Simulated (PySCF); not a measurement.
Compound: C2H3FGeO.
SMILES: `F[C]1=C[O][GeH2]1`

The closed-shell ground state was solved at several levels (PySCF, density fitting, gas phase). Geometry: GFN2-xTB; no solvent, vibrations or thermal averaging. The calculation is non-relativistic and has no spin–orbit coupling, an omission that weighs most on germanium.

```
                       level  basis functions  total energy (Eh)  HOMO (eV)  LUMO (eV)  gap (eV)  dipole (D)
              PBE0/def2-SVPD              148         -2329.0581      -6.50      -1.24      5.26        1.81
B3LYP/pcJ-1 (pcSseg-1 on Ge)              179         -2329.8547      -6.17      -1.35      4.82        1.76
```

Problem. What might PBE0/pcSseg-1 (124 basis functions) give for the same quantities?

Solution. Total energy -2329.2473 Eh, HOMO -6.41 eV, LUMO -1.11 eV, gap 5.30 eV, dipole 1.82 D.

Problem. Over all these levels, which gives the widest orbital gap and which the narrowest?

Solution. PBE0/pcSseg-1 (global hybrid, 25 % exact exchange) has the widest, 5.30 eV, and B3LYP/pcJ-1 (pcSseg-1 on Ge) (global hybrid, 20 % exact exchange) the narrowest, 4.82 eV. Functional and basis both differ between the two, so the spread mixes both effects.

Problem. How far do the dipole and the HOMO energy spread over the levels?

Solution. The dipole runs from 1.76 to 1.82 D (mean 1.79 D) and the HOMO from -6.50 to -6.17 eV.

Time and hardware: 3 timed runs behind this (inputs of 8 atoms) took 31 to 74 s of wall time each, on one thread of Intel Xeon at 2.5 GHz. Of these: PBE0/pcSseg-1 NMR shielding, 31 s; TDDFT PBE0/def2-SVPD, 44 s. Each time covers all that its run computed. The hosts were shared, so the times are rough.
